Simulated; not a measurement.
Bk16+, configuration [Xe] 4f14 5d9 5f1 6s2 6d1 (not the ground configuration). Method: Dirac Kohn-Sham, LDA (Slater exchange, Perdew-Zunger correlation), spin-unpolarised, spherical densities, point nucleus; open shells fill j = l - 1/2 first; computed with a radial shooting solver on a logarithmic mesh with Libxc functionals.

Spin-orbit splittings of the eigenvalues, e(l+1/2) - e(l-1/2), with zeta = 2 splitting/(2l+1) and mean radii in bohr:

shell,occ.,splitting (eV),zeta (eV),<r> j=l-1/2,<r> j=l+1/2
2p,6,4997,3331,0.04177,0.05272
3p,6,1168,778.5,0.1271,0.1467
3d,10,229.3,91.71,0.1261,0.1317
4p,6,313.9,209.3,0.2906,0.3284
4d,10,56.67,22.67,0.3227,0.3337
4f,14,15.50,4.430,0.3173,0.3225
5p,6,83.69,55.79,0.6098,0.6813
5d,9,13.50,5.400,0.7307,0.7518
5f,1,2.822,0.8063,0.8679,0.8780
6d,1,4.392,1.757,1.406,1.435

The run behind this took 0.27 s of wall time on one thread (processor not recorded).
